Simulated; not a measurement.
# What each rung costs, and what it gives

Saddle point of CH5BClN, closed shell (CH₅BClN ([CH3][B]([NH2])[Cl]) → CH₂BCl ([CH2][B][Cl]) + NH₃ (still joined by a long B–N bond); bonds formed: N2–H4; bonds broken: C3–H4; bonds weakened to dative contacts: B1–N2), PBE0-D4/def2-TZVP structure:

```xyz
9
angstrom
B -0.2423 0.5035 -0.3156
N 0.6371 0.3792 0.9525
C -0.6653 -0.8355 -0.6949
H 0.6271 -0.6302 0.1270
Cl -0.1678 1.9990 -1.2521
H 1.4757 0.9407 0.9718
H 0.1881 0.3503 1.8579
H -1.0055 -1.0922 -1.6917
H -0.8471 -1.6147 0.0450
```

Barriers are electronic and count from the start structure reached by relaxing down the imaginary mode.

Basis: as named in each row; cores frozen in the correlated methods. B3LYP uses VWN-RPA correlation. Extrapolation: Hartree–Fock as exp(−7.88 √X), correlation as X^−2.97.

Times are rough, for one single point on 4 threads of a shared host (Arm Neoverse V1).

The estimate by CCSD(T) at an estimated basis limit (MP2 extrapolated from triple and quadruple zeta, plus CCSD(T) − MP2 in triple zeta) is 80.84 kcal/mol.

```json
{"method": "HF", "basis": "STO-3G", "time (s)": "under 1", "barrier (kcal/mol)": "129.98", "method less estimate": "49.14"}
{"method": "PBE-D4", "basis": "STO-3G", "time (s)": "under 1", "barrier (kcal/mol)": "93.66", "method less estimate": "12.82"}
{"method": "SPW92", "basis": "def2-SVP", "time (s)": "under 1", "barrier (kcal/mol)": "68.09", "method less estimate": "-12.75"}
{"method": "B3LYP-D4", "basis": "6-31G", "time (s)": "under 1", "barrier (kcal/mol)": "85.27", "method less estimate": "4.43"}
{"method": "PBE-D4", "basis": "def2-SVP", "time (s)": "under 1", "barrier (kcal/mol)": "72.52", "method less estimate": "-8.32"}
{"method": "PBE0-D4", "basis": "def2-SVP", "time (s)": "under 1", "barrier (kcal/mol)": "77.71", "method less estimate": "-3.13"}
{"method": "SPW92", "basis": "def2-TZVPP", "time (s)": "under 1", "barrier (kcal/mol)": "68.66", "method less estimate": "-12.18"}
{"method": "PBE-D4", "basis": "def2-TZVPP", "time (s)": "1", "barrier (kcal/mol)": "72.87", "method less estimate": "-7.96"}
{"method": "BLYP-D4", "basis": "def2-TZVPP", "time (s)": "1", "barrier (kcal/mol)": "76.59", "method less estimate": "-4.25"}
{"method": "B3LYP-D4", "basis": "def2-TZVPP", "time (s)": "1", "barrier (kcal/mol)": "80.14", "method less estimate": "-0.70"}
{"method": "CCSD(T)", "basis": "def2-SVP", "time (s)": "2", "barrier (kcal/mol)": "82.84", "method less estimate": "2.00"}
{"method": "PBE0-D4", "basis": "def2-TZVPP", "time (s)": "2", "barrier (kcal/mol)": "77.58", "method less estimate": "-3.26"}
{"method": "BHLYP-D4", "basis": "def2-TZVPP", "time (s)": "2", "barrier (kcal/mol)": "85.89", "method less estimate": "5.05"}
{"method": "CAM-B3LYP-D4", "basis": "def2-TZVPP", "time (s)": "2", "barrier (kcal/mol)": "81.83", "method less estimate": "0.99"}
{"method": "wB97M-V", "basis": "def2-SVP", "time (s)": "3", "barrier (kcal/mol)": "79.66", "method less estimate": "-1.18"}
{"method": "r2SCAN-D4", "basis": "def2-TZVPP", "time (s)": "3", "barrier (kcal/mol)": "77.30", "method less estimate": "-3.54"}
{"method": "r2SCAN0-D4", "basis": "def2-TZVPP", "time (s)": "3", "barrier (kcal/mol)": "80.20", "method less estimate": "-0.64"}
{"method": "RPA on PBE", "basis": "def2-TZVPP", "time (s)": "3", "barrier (kcal/mol)": "80.16", "method less estimate": "-0.68"}
{"method": "B2PLYP", "basis": "def2-TZVPP", "time (s)": "3", "barrier (kcal/mol)": "80.95", "method less estimate": "0.11"}
{"method": "PBE-QIDH", "basis": "def2-TZVPP", "time (s)": "3", "barrier (kcal/mol)": "80.71", "method less estimate": "-0.13"}
{"method": "wB97X-V", "basis": "def2-TZVPP", "time (s)": "4", "barrier (kcal/mol)": "81.85", "method less estimate": "1.01"}
{"method": "B97M-V", "basis": "def2-TZVPP", "time (s)": "5", "barrier (kcal/mol)": "80.42", "method less estimate": "-0.42"}
{"method": "wB97M-V", "basis": "def2-TZVPP", "time (s)": "6", "barrier (kcal/mol)": "80.11", "method less estimate": "-0.73"}
{"method": "MP2", "basis": "def2-QZVPP", "time (s)": "11", "barrier (kcal/mol)": "79.55", "method less estimate": "-1.29"}
{"method": "CCSD(T)", "basis": "def2-TZVPP", "time (s)": "40", "barrier (kcal/mol)": "81.06", "method less estimate": "0.22"}
```

All methods are single points on the PBE0-D4 structures.

No T1 diagnostic of these runs exceeds 0.012.

Labels in which every atom is bracketed show which atoms are joined, not bond orders.
